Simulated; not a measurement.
**Ligand exchange: CH6Cl2Si2 + CHCl2I → Si2H3Cl3 + C2H4ClI**

Gas-phase species: CH6Cl2Si2 `C[SiH2][SiH](Cl)Cl`, singlet; CHCl2I (dichloroiodomethane) `ClC(Cl)I`, singlet; Si2H3Cl3 `Cl[SiH2][SiH](Cl)Cl`, singlet; C2H4ClI `CC(Cl)I`, singlet. The partners trade CH3 for Cl: Si–CH3 and C–Cl bonds give way to Si–Cl and C–CH3.

Shapes, held fixed at every level: PBE0-D4/def2-TZVP. Flexible molecules stand in one conformer, not always the lowest. Programs: an electronic-structure code. The zero-point and thermal change to 298 K, harmonic and unscaled (PBE0-D4/def2-TZVP), is +5.7 kJ/mol.

```
                level                    kind  ΔH(298 K) (kJ/mol)  less CCSD(T)/def2-TZVPP core time (sum over the molecules)
     SPW92/def2-TZVPP                     LDA              -124.9                    +13.0                               14 s
    PBE-D4/def2-TZVPP                     GGA              -124.2                    +13.7                               26 s
  B3LYP-D4/def2-TZVPP           global hybrid              -133.3                     +4.6                               53 s
r2SCAN0-D4/def2-TZVPP           global hybrid              -140.2                     -2.3                               55 s
   wB97M-V/def2-TZVPP  range-separated hybrid              -135.1                     +2.8                              2 min
    B2PLYP/def2-TZVPP           double hybrid              -137.2                     +0.7                               57 s
       MP2/def2-TZVPP     perturbation theory              -140.5                     -2.6                                  –
   CCSD(T)/def2-TZVPP   coupled cluster or CI              -137.9                      0.0                                  –
```

The highest level, CCSD(T)/def2-TZVPP, gives ΔH(298 K) = -137.9 kJ/mol; the levels span -140.5 to -124.2. The column of differences is taken from that level and isn't an error. No measured value is set beside it here. For atoms past krypton def2 sets carry core potentials with scalar relativity. Outer-core shells of I are correlated, in sets that cover them unevenly. Core time is wall time times threads, on shared x86 and Arm servers, and rough.

Run times: 32 timed runs behind this (inputs of 5 to 11 atoms) took 0.8 s to 1.8 min of wall time each (median 4.4 s), on 2 to 4 threads of Intel Xeon Platinum 8581C (where recorded). Among them: PBE-D4/def2-TZVPP single point (4 runs), 1.6 to 2.2 s each; B3LYP-D4/def2-TZVPP single point (4 runs), 3.6 to 4.5 s each; r2SCAN0-D4/def2-TZVPP single point (4 runs), 3.6 to 5 s each; wB97M-V/def2-TZVPP single point (4 runs), 7.5 to 10 s each; CCSD(T)/def2-TZVPP single point (4 runs), 27 s to 1.7 min each; PBE0-D4/def2-TZVP vibrational analysis (4 runs), 50 s to 1.8 min each. This isn't a like-for-like benchmark. Some hosts were shared, and the program was a development build.
